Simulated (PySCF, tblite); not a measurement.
Rigid-rotor lines calculated for a species of formula C5H12Si2 (commonest isotopes; PBE0/pcSseg-1 in PySCF (dipole) on a GFN2-xTB geometry, gas phase), labelled J(Ka,Kc):

| transition | MHz |
| --- | --- |
| 2(0,2) ← 1(0,1) | 3540.9 |
| 2(1,2) ← 1(1,1) | 3298.5 |
| 1(1,1) ← 0(0,0) | 2828.3 |
| 1(0,1) ← 0(0,0) | 1798.4 |
| 2(1,1) ← 1(1,0) | 3895.0 |

Problem. Find the rotational constants.

Solution. 1(0,1) ← 0(0,0) is B + C, 2(1,1) ← 1(1,0) is 3B + C and 2(1,2) ← 1(1,1) is B + 3C, so B − C is half the difference of the last two, 298.2 MHz. 1(1,1) ← 0(0,0) is A + C. A = 2078.2, B = 1048.3, C = 750.1 MHz.

Problem. What moments of inertia, asymmetry and inertial defect follow?

Solution. I = 505379 MHz·u·Å² over each constant: Ia = 243.18, Ib = 482.08, Ic = 673.77 u·Å²; κ = (2B − A − C)/(A − C) = -0.551 (asymmetric top); Δ = Ic − Ia − Ib = -51.49 u·Å².

Problem. Which dipole components do these lines need?

Solution. μa and μb (a-type: ΔKa even, ΔKc odd; b-type: both odd). The calculation gives |μa| = 0.71 D, |μb| = 0.51 D, |μc| = 0.04 D.

Problem. Predict further lines from these constants: 3(0,3) ← 2(0,2); 3(2,1) ← 3(1,2); 3(1,2) ← 2(2,1); 3(1,2) ← 3(1,3); 2(2,0) ← 1(1,1); 3(1,3) ← 2(0,2); 3(1,2) ← 3(0,3); 3(3,0) ← 3(2,1); 3(0,3) ← 2(1,2); 2(2,1) ← 1(1,0); 2(1,2) ← 1(0,1); 3(1,3) ← 2(1,2); 2(1,1) ← 2(0,2); 3(3,1) ← 2(2,0); 3(2,1) ← 2(2,0); 3(2,1) ← 2(1,2).

Solution. 
```csv
transition,MHz,type,branch
"2(1,1) ← 2(0,2)",1682,b,Q
"3(1,2) ← 3(1,3)",1783,a,Q
"3(1,2) ← 3(0,3)",2303,b,Q
"3(1,2) ← 2(2,1)",2714,b,R
"3(2,1) ← 3(1,2)",2949,b,Q
"2(1,2) ← 1(0,1)",4328,b,R
"3(0,3) ← 2(1,2)",4396,b,R
"3(1,3) ← 2(1,2)",4916,a,R
"3(0,3) ← 2(0,2)",5183,a,R
"3(2,1) ← 2(2,0)",5607,a,R
"3(3,0) ← 3(2,1)",5666,b,Q
"3(1,3) ← 2(0,2)",5703,b,R
"2(2,1) ← 1(1,0)",6985,b,R
"2(2,0) ← 1(1,1)",7339,b,R
"3(2,1) ← 2(1,2)",9647,b,R
"3(3,1) ← 2(2,0)",11267,b,R
```

Problem. Which structure gave them?

Solution. `C([SiH2][SiH2]C)C#CC`, point group C1. Three constants can't fix a structure by themselves; this is the one that was computed:
```xyz
19
C5H12Si2 angstrom
C      2.654    0.115    1.541
C      1.668   -0.646    0.799
C      0.854   -1.283    0.191
C     -0.117   -2.029   -0.571
Si    -0.889   -0.953   -1.962
Si    -2.069    0.815   -1.046
C     -0.911    2.023   -0.146
H      2.360    1.164    1.592
H      3.624    0.047    1.048
H      2.749   -0.275    2.555
H     -0.902   -2.387    0.100
H      0.371   -2.908   -0.998
H     -1.726   -1.873   -2.751
H      0.218   -0.559   -2.848
H     -3.080    0.373   -0.070
H     -2.810    1.573   -2.067
H     -0.352    1.514    0.634
H     -0.191    2.462   -0.831
H     -1.463    2.836    0.317
```

The values belong to one conformer (point group C1) with, in the numbering `[CH3:1][C:2]#[C:3][CH2:4][SiH2:5][SiH2:6][CH3:7]`, C3–C4–Si5–Si6 -64°, C4–Si5–Si6–C7 66°. Its lowest GFN2-xTB frequency is 14 cm⁻¹, too small to tell a flat minimum from a shallow saddle. Zero-point vibration and centrifugal distortion are left out. A rigid rotor knows nothing of internal rotation, which can split or shift real lines.

Wall times with 19 atoms in the input: PBE0/pcSseg-1 NMR shielding in PySCF, 76 s, on one thread of Arm Neoverse N1. The hosts were shared with other jobs.
